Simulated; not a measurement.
`CO[SiH](C)[GeH3]` + `NBF` → `N[BH][GeH3]` + `CO[SiH](C)F`  (redistribution)

Gas-phase electronic energies from the program, PBE0-D4/def2-TZVP geometries. CCSD(T)/CBS adds triple-zeta CCSD(T) − MP2 to the extrapolated MP2 energy (def2 sets, frozen cores). This one scheme is used for every species. DFT in def2-TZVPP. B3LYP here is the variant with VWN-RPA as its local correlation; programs differ in this. HSE06 is defined as in plane-wave codes. For Ge outer-core shells are correlated without core-valence functions, which leaves a few kJ/mol of doubt a bond. Scalar relativity is left out up to krypton. Each species was taken in one conformer, which may not be the lowest.

```csv
level,ΔE (kJ/mol),difference from CCSD(T)/CBS
LDA (SPW92),0.2,13.6
PBE-D4,1.0,14.4
revPBE-D4,0.9,14.3
BLYP-D4,-2.8,10.6
r2SCAN-D4,-6.0,7.4
B97M-V,-7.3,6.1
PBE0-D4,-1.1,12.3
B3LYP-D4,-4.3,9.1
r2SCANh-D4,-6.1,7.3
r2SCAN0-D4,-6.2,7.2
HSE06-D4,-0.7,12.7
BHLYP-D4,-5.9,7.5
CAM-B3LYP-D4,-8.3,5.1
ωB97X-V,-8.9,4.5
B2PLYP,-10.7,2.7
PBE-QIDH,-7.6,5.8
PBE,-2.0,11.4
BLYP,-7.9,5.5
r2SCAN,-7.0,6.4
PBE0,-4.1,9.3
B3LYP,-9.0,4.4
r2SCANh,-7.3,6.1
HSE06,-3.7,9.7
CAM-B3LYP,-11.6,1.8
LC-ωPBE,-9.7,3.7
HF/def2-SVP,8.4,21.8
MP2/def2-SVP,9.7,23.1
CCSD/def2-SVP,9.5,22.9
CCSD(T)/def2-SVP,10.6,24.0
HF/def2-TZVPP,-12.0,1.4
MP2/def2-TZVPP,-11.9,1.5
SCS-MP2/def2-TZVPP,-13.6,-0.2
CCSD/def2-TZVPP,-11.7,1.7
CCSD(T)/def2-TZVPP,-10.9,2.5
HF/def2-QZVPP,-13.6,-0.2
MP2/def2-QZVPP,-13.8,-0.4
SCS-MP2/def2-QZVPP,-15.4,-2.0
HF/CBS(def2),-13.8,-0.4
MP2/CBS(def2),-14.4,-1.0
CCSD/CBS(def2),-14.2,-0.8
CCSD(T)/CBS,-13.4,0
```

(1) What do rigid-rotor, harmonic-oscillator terms from PBE0-D4/def2-TZVP frequencies (298.15 K, 1 bar) make of the CCSD(T)/CBS value? (Best estimate.)

Largest T1 diagnostic among the species: 0.013.

Answers

(1) The program gave: ΔZPE = +1.6 kJ/mol, ΔH = -12.9 kJ/mol, ΔS = -5 J/(mol·K), ΔG = -11.4 kJ/mol.

From BLYP to BHLYP (50 % exact exchange), in def2-TZVPP and without D4, ΔE moves by −3.2 kJ/mol. The D4 term adds +4.7 kJ/mol with B3LYP and +3.0 kJ/mol with PBE0; it sums over pairs of atoms, weighted by their polarisabilities, and B3LYP, whose exchange is more repulsive, gets the larger term.

CCSD(T)/CBS has its own doubt, a few kJ/mol and more with outer-core shells, so smaller differences from it don't rank the levels.

Wall times of runs on species here (6 to 15 atoms): HSE06-D4/def2-TZVPP single point, 0.55 s on 2 threads; PBE0-D4/def2-TZVPP single point (4 runs), 0.45 to 4.8 s each on 2 to 8 threads; r2SCAN-D4/def2-TZVPP single point (4 runs), 0.8 to 5.5 s each on 2 to 8 threads; r2SCANh-D4/def2-TZVPP single point (4 runs), 0.7 to 6.5 s each on 2 to 8 threads; PBE0-D4/def2-TZVP relaxation (4 runs), 3 to 40 s each on 2 to 8 threads; CCSD(T)/def2-QZVPP single point, 2.8 min on 2 threads. They ran on various AMD EPYC and Arm Neoverse processors (where recorded). Some hosts were shared with other jobs. The program was a development build.
